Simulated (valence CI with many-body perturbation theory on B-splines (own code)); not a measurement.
Rn36+: magnetic and hyperfine properties of the levels

Computed by valence CI with perturbative core correlation (CI+MBPT): four valence electrons over a frozen Dirac-Fock core [Kr] 4d10, radial functions for each j: 7 s, 7 p, 7 d, 7 f, 4 g, 2 h, with the one-electron correlation potential Σ1 (screened to all orders), the two-electron term Σ2, the three-electron term Σ3, Breit, model QED; selected single and double excitations, second order for the rest, scaled by the run's own slope (own B-spline code, finite nucleus).

No measured spectrum was set against this ion. As an estimate, large intervals hold to a few tenths of a per cent, small ones and those within an open d or f shell to about a per cent. Excitations out of the core, of the other parity, are not computed and may begin above about 218 eV (a cautious bound); beyond it only levels of the ground parity were kept, without lifetimes.

A/g_I is the dipole constant over the nuclear g factor μ/I (μ in nuclear magnetons, uniformly magnetised nucleus), B/Q the quadrupole constant per barn. Both hold the static response of the core; the bare values leave it out. Large factors of s and p1/2 electrons are usually good to 5 to 10 %; those of open d and f shells near neutrality can be off by tens of per cent, and small factors of p3/2, d and f electrons come from cancelling terms and can be off by a factor of two or in sign, in half-filled shells by more. B is blank for J = 1/2, where it vanishes, and for nearly pure S terms. Energies count from the lowest level. Levels with J = 0 are left out.

Levels are named by their leading jj configuration (3d3/2^4 stands for four electrons in 3d with j = 3/2), which in mixed levels can hold well under half, so a name can repeat and another be missing. Letters in brackets count levels of one name in rising energy.

```
                    Level  E (eV)      g  A/g_I (MHz)  A/g_I bare  B/Q (MHz/b)  B/Q bare
            (4f5/2^4) J=4   0.000  0.709         9440        8930        -5630     -5130
            (4f5/2^4) J=2   5.267  0.877         8590        8560         5910      5410
  (4f5/2^3 4f7/2) J=5 [a]   6.398  0.924         7030        7000        -4260     -3910
  (4f5/2^3 4f7/2) J=6 [a]   9.887  1.004         6420        6600        -1650     -1550
  (4f5/2^3 4f7/2) J=4 [a]  10.011  0.981         7130        7310        -6740     -6120
  (4f5/2^3 4f7/2) J=1 [a]  10.559  0.197        17300       15900         1390      1260
      (4f5/2^3 4f7/2) J=7  11.369  1.025         6390        6630         2640      2310
  (4f5/2^3 4f7/2) J=3 [a]  11.924  1.023         6510        6750        -4100     -3740
  (4f5/2^3 4f7/2) J=2 [a]  12.268  0.722         9810        9380        -3510     -3150
      (4f5/2^3 4f7/2) J=8  12.314  1.037         6330        6600         7270      6470
  (4f5/2^3 4f7/2) J=3 [b]  12.802  1.015         6070        6230         5650      5160
  (4f5/2^3 4f7/2) J=2 [b]  13.375  1.443         1550        2700        -1800     -1720
  (4f5/2^3 4f7/2) J=5 [b]  15.171  1.112         5260        5670         -725      -792
(4f5/2^2 4f7/2^2) J=6 [a]  16.333  0.952         6470        6470         -680      -606
  (4f5/2^3 4f7/2) J=4 [b]  17.189  1.203         4090        4690         9460      8560
(4f5/2^2 4f7/2^2) J=7 [a]  17.786  1.034         5780        5990         1530      1340
(4f5/2^2 4f7/2^2) J=8 [a]  18.958  1.071         5560        5870         4850      4300
(4f5/2^2 4f7/2^2) J=4 [a]  19.934  1.011         6360        6560        -4600     -4160
  (4f5/2^3 4f7/2) J=1 [b]  20.147  1.486        -1090       -88.0         2920      2640
(4f5/2^2 4f7/2^2) J=2 [a]  20.431  1.113         5000        5380         3600      3280
  (4f5/2^3 4f7/2) J=4 [c]  20.499  1.124         5000        5430        -2660     -2500
(4f5/2^2 4f7/2^2) J=3 [a]  20.698  0.930         6930        6900        -4690     -4260
(4f5/2^2 4f7/2^2) J=5 [a]  20.856  1.128         4890        5320         4120      3710
(4f5/2^2 4f7/2^2) J=5 [b]  21.216  1.129         4590        4990         5560      4980
(4f5/2^2 4f7/2^2) J=2 [b]  21.245  1.185         2800        3190          194       116
(4f5/2^2 4f7/2^2) J=1 [a]  21.663  1.032         6440        6710         -786      -736
  (4f5/2^3 4f7/2) J=6 [b]  21.805  1.150         5070        5590         4620      4080
(4f5/2^2 4f7/2^2) J=3 [b]  22.129  1.244         3210        3850          508       430
    (4f5/2^2 4f7/2^2) J=9  22.546  1.038         5900        6130        14000     12700
(4f5/2^2 4f7/2^2) J=8 [b]  22.617  1.008         6200        6370         7340      6690
(4f5/2^2 4f7/2^2) J=4 [b]  23.216  1.167         3730        4170         1880      1630
(4f5/2^2 4f7/2^2) J=5 [c]  23.262  1.078         5860        6220        -2190     -1980
(4f5/2^2 4f7/2^2) J=2 [c]  23.574  0.959         7650        7810         1390      1300
(4f5/2^2 4f7/2^2) J=6 [b]  23.951  1.048         5770        6020          587       505
(4f5/2^2 4f7/2^2) J=2 [d]  24.094  1.116         4990        5390         1380      1270
(4f5/2^2 4f7/2^2) J=7 [b]  25.054  1.062         5850        6160         3700      3340
(4f5/2^2 4f7/2^2) J=3 [c]  25.964  1.159         4450        4950         4380      3960
(4f5/2^2 4f7/2^2) J=6 [c]  25.965  1.070         5760        6090        -1990     -1830
```

Timing: the run behind this needed 3.6 min of wall time on one thread of Intel Xeon at 2.3 GHz. The host was shared with other jobs.
